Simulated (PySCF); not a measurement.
**Bonding in (HZn-mu-OMe)2**

(HZn-mu-OMe)2, C2H8O2Zn2 (singlet state).
Z-matrix (Å and degrees, PBE0-D3(BJ)/def2-SVP geometry), rows numbered from 1:
```
Zn
H   1  1.5419
O   1  1.9428  2  139.15
C   3  1.3944  1  130.55  2    -4.80
Zn  3  1.9420  1   99.27  2   179.62
H   5  1.5421  3  139.65  1   179.73
O   1  1.9413  2  140.12  3   177.76
C   7  1.3948  1  130.31  2     4.51
H   4  1.1049  3  111.31  1   152.04
H   4  1.1049  3  111.28  1    32.50
H   4  1.1069  3  112.09  1   -87.74
H   8  1.1050  7  111.34  1  -150.80
H   8  1.1050  7  111.32  1   -31.22
H   8  1.1070  7  112.10  1    89.00
```

Bond orders from the PBE0/pcSseg-1 (pcSseg-2 on Zn) density (PySCF). Isolated species at its PBE0-D3(BJ)/def2-SVP geometry, gas phase.

**Question.** Set the Mayer orders of the bonds between heavy atoms beside their lengths.

**Answer.** 
```csv
bond,length (Å),Mayer order
Zn1–O3,1.943,0.357
Zn1–O7,1.941,0.359
O3–C4,1.394,0.926
O3–Zn5,1.942,0.359
Zn5–O7,1.943,0.357
O7–C8,1.395,0.926
```

**Question.** And the bonds to hydrogen?

**Answer.** H–Zn: 0.94 (2 bonds); C–H: 0.96 to 0.97 (6 bonds).

**Question.** Sum the orders of all bonds at each heavy atom with more than one neighbour.

**Answer.** Zn1 1.661, O3 1.642, C4 3.829, Zn5 1.661, O7 1.642, C8 3.829. Orders between atoms that aren't bonded are not in these sums.

Mayer orders depend on the basis set.

Run time: the PBE0/pcSseg-1 Zn:pcSseg-2 NMR shielding run behind this (14 atoms in its input) took 2.3 min of wall time on one thread of Intel Xeon at 2.5 GHz, with a peak memory of 1.2 GiB. The host was shared with other jobs, which can slow a run.
